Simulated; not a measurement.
Cf3+, 95 electrons, occupied as [Hg] 5f10 6p5 (not the ground configuration). Method: scalar-relativistic Kohn-Sham, PBE, spin-polarised, spherical densities, finite nucleus; open shells are filled with parallel spins first (spin-orbit coupling, left out, can overturn this in heavy ions); Fermi nuclear charge, rms radius 5.84 fm (estimated from 0.836 A^(1/3) + 0.57 fm); computed with a radial shooting solver on a logarithmic mesh with Libxc functionals.

X-ray form factor f0, the Fourier transform of the density (f0(0) = 95):

| sin(theta)/lambda (1/angstrom) | f0 (electrons) |
|---|---|
| 0.05 | 94.114 |
| 0.1 | 91.608 |
| 0.15 | 87.882 |
| 0.2 | 83.438 |
| 0.25 | 78.743 |
| 0.3 | 74.137 |
| 0.4 | 65.870 |
| 0.5 | 59.071 |
| 0.6 | 53.477 |
| 0.8 | 44.756 |
| 1 | 38.256 |
| 1.25 | 32.033 |
| 1.5 | 27.007 |
| 2 | 19.532 |

Cost: the run behind this took 0.45 s of wall time on one thread (processor not recorded).
